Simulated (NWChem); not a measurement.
GaH$_{5}$O$_{2}$; SMILES of its parts O.[OH][GaH2]

```xyz
8

Ga     0.2742     0.5041    -0.0001
H      0.7511     1.0466    -1.4008
H      0.8250     0.8213     1.4424
O     -1.5078    -0.1068     0.0678
H     -2.0280     0.1126    -0.7261
O      0.4763    -1.6513    -0.0775
H     -0.5325    -1.5323    -0.0289
H      0.7347    -2.0104     0.7939
```
Atoms are numbered in this order, from 1.

Geometry: optimised at PBE-D3(BJ)/def2-SVP.

Task: List the 4 lowest vertical singlet excitations from LDA (Slater exchange, VWN5)/6-31G* (spherical d), TDA (NWChem).

Result: 
```
state  energy (eV)  oscillator strength  leading excitation (squared amplitude)
-----  -----------  -------------------  --------------------------------------
S1            5.69                0.003                      HOMO → LUMO (0.96)
S2            6.21                0.011                    HOMO → LUMO+1 (0.88)
S3            6.57                0.026                    HOMO−1 → LUMO (0.76)
S4            6.77                0.022                    HOMO−2 → LUMO (0.93)
```
